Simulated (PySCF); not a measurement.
CH4GeNP: core ionisation energies

CH4GeNP.
Geometry (PBE0-D3(BJ)/def2-SVP, Å), atoms numbered from 1 in this order:
```
atom  x, y, z in Å
N1    -2.378    1.673   -0.127
C2    -1.579    0.834   -0.087
Ge3   -0.193   -0.502   -0.016
P4     1.734    0.565   -0.742
H5    -0.165   -1.014    1.431
H6    -0.600   -1.613   -0.992
H7     2.573   -0.483   -0.246
H8     1.843    1.331    0.459
```

Method used: PySCF, delta-SCF UKS SCAN, pcX-2 on the ionised atom, pcseg-1 elsewhere, spin-free X2C. Vertical ΔSCF values, vacuum level as zero.

**Question.** What binding energy does each computed site have?

**Answer.** 
```csv
atom(s),bonded to,level,binding energy (eV),2p1/2 (eV),count
P4,2 H and Ge,P 2p3/2,137.05,137.94,1
C2,N (triple bond) and Ge,C 1s,291.73,–,1
N1,C (triple bond),N 1s,405.08,–,1
P4,2 H and Ge,P 1s,2150.61,–,1
```

**Question.** Which photon energy gives electrons from C 1s of C2 a kinetic energy of 50 eV, and what is their de Broglie wavelength?

**Answer.** hν = 291.73 + 50 = 341.73 eV, recoil neglected; λ = 12.264 Å/√(E/eV) = 1.73 Å.

**Question.** Give the binding energy of C 1s of C2 in hartree and in kJ/mol.

**Answer.** 291.73 eV = 10.7209 Eh = 28148 kJ/mol.

Spin–orbit and ligand-field terms were added within each 2p shell after the spin-free SCF. 2p1/2 minus 2p3/2 (ligand field included): P 0.89 eV. No level of germanium is listed. Isolated species at its PBE0-D3(BJ)/def2-SVP geometry (one conformer only).

Cost: the PySCF run behind this (8 atoms in its input) took 17 s on one thread (processor not recorded).
